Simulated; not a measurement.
All-electron atom: the calcium ion Ca4+ in [Ne] 3s1 3p5 (not the ground configuration).

Method: non-relativistic Kohn-Sham, PBE, spin-polarised, spherical densities, point nucleus; open shells are filled with parallel spins first; computed with a radial shooting solver on a logarithmic mesh with Libxc functionals.

Energy parts (eV):
part                      energy
total                 -18275.920
kinetic                18260.311
electron-nucleus      -42395.077
Hartree                 6789.549
exchange-correlation    -930.703

Orbitals (lengths in bohr, moments of r in powers of bohr):
orbital  occ.  eigenvalue (eV)     <r^2>      <r^4>  <1/r>
1s up       1        -3988.617  0.008037  0.0001657  19.54
1s down     1        -3987.888  0.008036  0.0001657  19.54
2s up       1        -469.2146    0.1587    0.04458  4.014
2s down     1        -468.5284    0.1585    0.04435  4.013
2p up       3        -393.3079    0.1329    0.03667  3.942
2p down     3        -392.4852    0.1327    0.03645  3.942
3s up       1         -98.8981     1.375      2.930  1.274
3s down     0         -95.4272     1.397      3.049  1.267
3p up       3         -79.1758     1.544      3.868  1.179
3p down     2         -75.8953     1.582      4.105  1.168

The highest occupied level is 3p down at -75.895 eV. The configuration is held as typed, so some empty levels lie below it. The spin density at the nucleus is 29.58 e/bohr^3 (1s 0.02, 2s 0.17, 3s 29.39), a Fermi contact field of 1.55e+03 T. The electron density at the nucleus is 5303 e/bohr^3. The density falls to 0.001 e/bohr^3 at r = 2.68 bohr. Summed over all electrons, <r^2> = 10.30 bohr^2, which gives a Langevin (diamagnetic) susceptibility term of -8.16 x 10^-6 cm^3/mol.

Timing: the calculation behind this took 0.14 s of wall time on one thread (processor not recorded).
